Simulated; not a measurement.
`[SnH3][SiH]1CO1` + `SS` → `SS[SiH]1CO1` + `[SnH4]` at 400 K and 1 bar (cleavage of the Si–Sn bond).

Program: an electronic-structure code. Geometries: PBE0-D4/def2-TZVP. ΔE: electronic, gas phase. CBS: MP2 limit from def2 TZ/QZ plus the TZ coupled-cluster correction, frozen cores. This one scheme is used for every species. Elements past krypton have def2 core potentials. For Sn outer-core shells are correlated without core-valence functions, which leaves a few kJ/mol of doubt a bond. Each species was taken in one conformer, which may not be the lowest.

```tsv
species	CCSD(T)/CBS energy (Eh)	H − E (kJ/mol)	S (J/(mol·K))
`[SnH3][SiH]1CO1`	-619.89889	189.8	391.2
`SS`	-796.74576	65.3	266.1
`SS[SiH]1CO1`	-1200.26782	166.6	383.1
`[SnH4]`	-216.39156	85.2	244.6
```

H − E and S are ideal-gas, rigid-rotor, harmonic terms from PBE0-D4/def2-TZVP, for one conformer and one mirror image of each species. 1 Eh = 2625.50 kJ/mol, R = 8.31446 J/(mol·K).

Problem. By hand: ΔE, ΔH, ΔS and ΔG.

Solution. ΔE = (-1200.26782) + (-216.39156) − (-619.89889) − (-796.74576) = -0.01473 Eh = -38.7 kJ/mol. Δ(H − E) = 166.6 + 85.2 − 189.8 − 65.3 = -3.3, so ΔH = -42.0 kJ/mol. ΔS = 383.1 + 244.6 − 391.2 − 266.1 = -29.6 J/(mol·K). ΔG = -42.0 − 400 × (-29.6)/1000 = -30.2 kJ/mol.

Problem. By hand: the equilibrium constant, and the temperature at which ΔG would vanish if ΔH and ΔS stayed fixed.

Solution. log₁₀ K = −ΔG/(RT ln 10) = 3.9. ΔG = 0 at ΔH/ΔS = 1419 K.

ΔH outweighs TΔS. A doubt of 5 kJ/mol in ΔE shifts log₁₀ K by 0.7 here. Other conformers and mirror images would add mixing entropy, several J/(mol·K) or more a flexible species. These are equilibria of isolated gas molecules and say nothing of rates. Largest T1 diagnostic: 0.015 (customary marks: 0.02 for closed shells, 0.045 for open ones).

Wall times of runs on species here (4 to 10 atoms): PBE0-D4/def2-TZVP relaxation (4 runs), 2.6 to 49 s each; PBE0-D4/def2-TZVP vibrational analysis (4 runs), 11 s to 2.8 min each. They ran on 2 to 4 threads of various AMD EPYC, Arm Neoverse and Intel Xeon processors (where recorded). Some hosts were shared, so the times are rough. The program was a development build.
